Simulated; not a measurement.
A set of 12 reactions (group exchange), with CCSD(T)/CBS values in kJ/mol:

```json
{"reaction": "`C=C(C=S)CF` + `[Br][SnH3]` → `F[CH2][SnH2][Br]` + `C=CC=S`", "ΔE": "12.8"}
{"reaction": "`BN(C)B(C)F` + `C#C` → `C#CB(C)F` + `BNC`", "ΔE": "43.1"}
{"reaction": "`BBO` + `FB[SiH3]` → `OBB(F)[SiH3]` + BH₃", "ΔE": "11.9"}
{"reaction": "`CC[SiH](Cl)Cl` + `BC[SiH3]` → `BC[SiH2]CC` + `Cl[SiH2]Cl`", "ΔE": "13.9"}
{"reaction": "`F[CH]([GeH3])CCl` + `C[NH][GeH3]` → `[GeH3][NH][GeH3]` + `CC(F)CCl`", "ΔE": "-98.4"}
{"reaction": "`[BH2][Zn][F]` + `NCS` → `[BH2][Zn][NH2]` + `FCS`", "ΔE": "80.1"}
{"reaction": "`C[O][Al]([OH])[Br]` + `O=CCO` → `C[O][Al]([OH])[OH]` + `O=CCBr`", "ΔE": "7.1"}
{"reaction": "`CCS[Si](O)(O)O` + `C[O][Al]([F])[Cl]` → `O[Si](O)(O)[O][Al]([F])[Cl]` + `CCSC`", "ΔE": "-132.8"}
{"reaction": "`BOC([SiH3])[SiH3]` + `COBF` → `FBOC[SiH3]` + `BOC[SiH3]`", "ΔE": "8.5"}
{"reaction": "`N=C(F)BS` + `CC(F)Br` → `CC(Br)BS` + `N=C(F)F`", "ΔE": "-11.0"}
{"reaction": "`C=C=C(F)BC` + `F[CH2][AlH2]` → `CB[CH](F)[AlH2]` + `C=C=CF`", "ΔE": "9.3"}
{"reaction": "`[SiH3][GeH2][CH2]S` + CH₄ → `C[CH2][GeH2][SiH3]` + H₂S", "ΔE": "0.6"}
```

Computed with an electronic-structure code on PBE0-D4/def2-TZVP structures; ΔE is electronic, products minus reactants. CCSD(T)/CBS is the MP2 limit (def2-TZVPP, def2-QZVPP) plus CCSD(T) − MP2 in def2-TZVPP, frozen cores. This one scheme is used for every species. Functionals use def2-TZVPP. B3LYP here is the variant with VWN-RPA as its local correlation; programs differ in this. Elements past krypton have def2 core potentials. For Br, Ge, Sn outer-core shells are correlated without core-valence functions, which leaves a few kJ/mol of doubt a bond. Scalar relativity is left out up to krypton. Each species was taken in one conformer, which may not be the lowest.

Q: Give the mean, mean absolute and largest difference (level minus CCSD(T)/CBS, kJ/mol) for: PBE0-D4, B3LYP-D4, ωB97X-V, ωB97M-V, B2PLYP, PBE0, B3LYP, HF/def2-TZVPP, SCS-MP2/def2-TZVPP, CCSD/def2-TZVPP, CCSD(T)/def2-TZVPP, HF/def2-QZVPP, SCS-MP2/def2-QZVPP, HF/CBS(def2). (An estimate is asked.)

A: Computed: 
| level | mean | mean absolute | largest |
| --- | --- | --- | --- |
| PBE0-D4 | 1.2 | 6.1 | 13.3 |
| B3LYP-D4 | 1.9 | 4.2 | 11.1 |
| ωB97X-V | 2.2 | 3.7 | 8.8 |
| ωB97M-V | 1.1 | 3.0 | 6.8 |
| B2PLYP | 0.4 | 3.5 | 12.0 |
| PBE0 | 0.9 | 6.0 | 13.1 |
| B3LYP | 1.2 | 6.3 | 16.8 |
| HF/def2-TZVPP | 3.1 | 10.0 | 49.8 |
| SCS-MP2/def2-TZVPP | -0.9 | 3.2 | 8.6 |
| CCSD/def2-TZVPP | -0.5 | 2.7 | 7.2 |
| CCSD(T)/def2-TZVPP | -0.8 | 1.9 | -5.6 |
| HF/def2-QZVPP | 2.9 | 10.4 | 49.6 |
| SCS-MP2/def2-QZVPP | -0.5 | 2.7 | 9.1 |
| HF/CBS(def2) | 2.9 | 10.5 | 49.6 |

The largest T1 diagnostic in the set is 0.016, for `C=CC=S` (customary mark 0.02).

CCSD(T)/CBS is a level of theory with its own doubt, and the functionals carry their triple-zeta basis error, so these figures describe this set and don't rank the functionals.

Wall-clock times of runs on species here (3 to 16 atoms): PBE0-D4/def2-TZVPP single point (48 runs), 0.25 to 15 s each on 2 to 4 threads, plus one NVIDIA H100 GPU for 2 of the runs; wB97X-V/def2-TZVPP single point (48 runs), 0.45 to 36 s each on 2 to 4 threads, plus one NVIDIA H100 GPU for 2 of the runs; B97M-V/def2-TZVPP single point (37 runs), 0.55 to 25 s each on 2 to 4 threads; wB97M-V/def2-TZVPP single point (48 runs), 0.7 to 38 s each on 2 to 4 threads, plus one NVIDIA H100 GPU for 2 of the runs; PBE0-D4/def2-TZVP relaxation (48 runs), 0.6 s to 1.9 min each on 2 to 4 threads, plus one NVIDIA H100 GPU for 4 of the runs; PBE0-D4/def2-TZVP vibrational analysis (36 runs), 1.7 s to 4.3 min each on 2 to 4 threads, plus one NVIDIA H100 GPU for one of the runs. They ran on various AMD EPYC, Arm Neoverse and Intel Xeon processors (where recorded). Some hosts and some GPUs were shared with other jobs. The program was a development build.
